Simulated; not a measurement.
Relaxing a trial structure of C2BeSe2

The starting geometry of this gas-phase singlet was optimised with GFN2-xTB.

```yaml
atoms:
  - { symbol: C, position_ang: [-0.5683, -1.0322, 0.9867] }
  - { symbol: C, position_ang: [-0.9983, -0.7045, -0.1197] }
  - { symbol: Be, position_ang: [0.3644, 0.6512, 0.4378] }
  - { symbol: Se, position_ang: [-0.7573, 0.6090, -1.3568] }
  - { symbol: Se, position_ang: [0.6250, -0.4453, 2.2298] }
```

**Question.** Where would you expect an optimisation with PBE-D3(BJ)/def2-SVP to take it?

**Answer.** New bonds form, giving a structure given below by its coordinates. Contacts that close: C1–Be3 (2.00 → 1.80 Å), C2–Be3 (2.00 → 1.80 Å).

The energy falls by 0.26 eV over 6 steps:

```csv
step,E − E(last) (eV)
1,0.263
2,0.098
3,0.081
4,0.000
5,0.000
6,0.000
```

Final geometry (Å):

```xyz
5

C    -0.5352   -0.9981    1.0033
C    -0.9746   -0.6631   -0.1360
Be    0.2630    0.5174    0.4376
Se   -0.7657    0.6615   -1.4352
Se    0.6779   -0.4395    2.3080
```

Frequencies at the end are all real (lowest 172 cm⁻¹). Run with an electronic-structure code, 32 s on 1 thread of AMD EPYC (Zen 3), with other jobs on the host.
